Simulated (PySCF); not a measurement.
Bonding in (MeBe-mu-H)2

Species: (MeBe-mu-H)2, C2H8Be2.
Z-matrix (Å and degrees, PBE0-D3(BJ)/def2-SVP geometry), rows numbered from 1:
```
Be
C   1  1.6850
H   1  1.4809  2  132.27
Be  3  1.4799  1   85.65  2   178.76
C   4  1.6849  3  132.88  1   178.08
H   1  1.4796  2  133.39  3   178.21
H   2  1.1029  1  113.60  3   162.39
H   2  1.1042  1  112.52  3    39.86
H   2  1.1067  1  110.42  3   -78.07
H   5  1.1069  4  110.19  3   -89.15
H   5  1.1034  4  113.16  3   152.30
H   5  1.1034  4  113.19  3    29.47
```

Bond orders from the PBE0/pcSseg-1 density (PySCF). Isolated species at its PBE0-D3(BJ)/def2-SVP geometry, gas phase.

(1) Set the Mayer orders of the bonds beside their lengths.

(2) Sum the orders of all bonds at each heavy atom with more than one neighbour.

## Answers

(1) 
| bond | length (Å) | Mayer order |
| --- | --- | --- |
| Be1–C2 | 1.685 | 0.939 |
| Be1–H3 | 1.481 | 0.421 |
| Be1–H6 | 1.480 | 0.417 |
| C2–H7 | 1.103 | 0.959 |
| C2–H8 | 1.104 | 0.956 |
| C2–H9 | 1.107 | 0.951 |
| H3–Be4 | 1.480 | 0.416 |
| Be4–C5 | 1.685 | 0.939 |
| Be4–H6 | 1.480 | 0.421 |
| C5–H10 | 1.107 | 0.951 |
| C5–H11 | 1.103 | 0.957 |
| C5–H12 | 1.103 | 0.957 |

(2) Be1 1.777, C2 3.805, Be4 1.776, C5 3.804. Orders between atoms that aren't bonded are not in these sums.

The Mayer order sums products of elements of PS (density times overlap matrix) between the two atoms' basis functions, so it depends on the basis set.

The run behind these numbers computed NMR shieldings as well. Time: 5.4 s wall. Hardware: one thread of an Arm Neoverse V1, no GPU, on a shared host.
